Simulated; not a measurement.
Kinetic energies: the exact non-interacting value of the Kohn-Sham orbitals and orbital-free approximations, in hartree. Species: Eu2+ [Xe] 4f7; Co4+ [Ar] 3d5; Rg [Rn] 5f14 6d10 7s1; Zr4+ [Kr]; Tc [Kr] 4d5 5s2. Method: non-relativistic Kohn-Sham, r2SCAN, spin-polarised, spherical densities, point nucleus; meta-GGA in the generalised Kohn-Sham scheme; computed with a radial shooting solver on a logarithmic mesh with Libxc functionals. Every spin shell is full or empty, so the densities are truly spherical. Functionals are evaluated on that one density, not self-consistently.

[
 {"functional": "exact", "Eu2+": "10423.3", "Co4+": "1377.74", "Rg": "40075.5", "Zr4+": "3536.42", "Tc": "4204.96"},
 {"functional": "Thomas-Fermi", "Eu2+": "9901.5", "Co4+": "1288.8", "Rg": "38417", "Zr4+": "3336.5", "Tc": "3972.9"},
 {"functional": "von Weizsacker", "Eu2+": "4014.5", "Co4+": "711.68", "Rg": "12705", "Zr4+": "1585.8", "Tc": "1838.6"},
 {"functional": "TF + vW", "Eu2+": "13916", "Co4+": "2000.5", "Rg": "51122", "Zr4+": "4922.3", "Tc": "5811.5"},
 {"functional": "TF + vW/9", "Eu2+": "10348", "Co4+": "1367.9", "Rg": "39829", "Zr4+": "3512.7", "Tc": "4177.2"},
 {"functional": "TF + vW/5", "Eu2+": "10704", "Co4+": "1431.1", "Rg": "40958", "Zr4+": "3653.7", "Tc": "4340.6"},
 {"functional": "LC94", "Eu2+": "10423", "Co4+": "1378.1", "Rg": "40095", "Zr4+": "3539.4", "Tc": "4208.9"},
 {"functional": "APBEK", "Eu2+": "10427", "Co4+": "1379.4", "Rg": "40099", "Zr4+": "3541.9", "Tc": "4211.6"},
 {"functional": "revAPBEK", "Eu2+": "10444", "Co4+": "1383.1", "Rg": "40145", "Zr4+": "3549.0", "Tc": "4219.7"},
 {"functional": "Perdew 92", "Eu2+": "10348", "Co4+": "1368.0", "Rg": "39831", "Zr4+": "3513.0", "Tc": "4177.6"},
 {"functional": "Thakkar", "Eu2+": "10349", "Co4+": "1372.6", "Rg": "39734", "Zr4+": "3519.7", "Tc": "4184.3"},
 {"functional": "Pearson", "Eu2+": "10327", "Co4+": "1360.3", "Rg": "39781", "Zr4+": "3501.8", "Tc": "4165.3"},
 {"functional": "LKT", "Eu2+": "12247", "Co4+": "1720.9", "Rg": "45722", "Zr4+": "4279.1", "Tc": "5062.3"},
 {"functional": "PG1", "Eu2+": "11850", "Co4+": "1651.4", "Rg": "44464", "Zr4+": "4122.4", "Tc": "4880.5"},
 {"functional": "DePristo-Kress", "Eu2+": "10404", "Co4+": "1377.1", "Rg": "39998", "Zr4+": "3535.0", "Tc": "4202.9"},
 {"functional": "Ernzerhof", "Eu2+": "10373", "Co4+": "1374.0", "Rg": "39899", "Zr4+": "3524.2", "Tc": "4190.0"}
]

Timing: 5 timed runs behind this needed 0.33 to 0.81 s of wall time each (median 0.53 s), on one thread (processor not recorded).
